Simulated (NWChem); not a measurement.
Isomers of C$_{4}$H$_{4}$O$_{2}$, each optimised at PBE0/def2-SVP with NWChem, gas phase unless a solvent is named. Flexible species stand in one conformer each, which need not be the lowest.  Relative energies count from the lowest isomer at each level and are electronic, without zero-point energy, on those geometries.

A: O=C1C=COC1
B: O=C[C@@H]1C=CO1
C: O=C1CC=CO1
D: C#CC1OCO1

### Question
Which isomer is lowest, and do the levels agree? Levels: PBE0/def2-SVP; B3LYP/def2-TZVP; CAM-B3LYP/def2-TZVP; PBE0/def2-TZVP.

### Answer
All put C lowest.
```json
[
 {"quantity": "relative energy, PBE0/def2-SVP (kcal/mol)", "A": "9.4", "B": "50.7", "C": "0.0", "D": "79.9"},
 {"quantity": "relative energy, B3LYP/def2-TZVP (kcal/mol)", "A": "8.0", "B": "48.2", "C": "0.0", "D": "74.1"},
 {"quantity": "relative energy, CAM-B3LYP/def2-TZVP (kcal/mol)", "A": "9.1", "B": "49.5", "C": "0.0", "D": "74.4"},
 {"quantity": "relative energy, PBE0/def2-TZVP (kcal/mol)", "A": "8.9", "B": "49.5", "C": "0.0", "D": "77.0"}
]
```
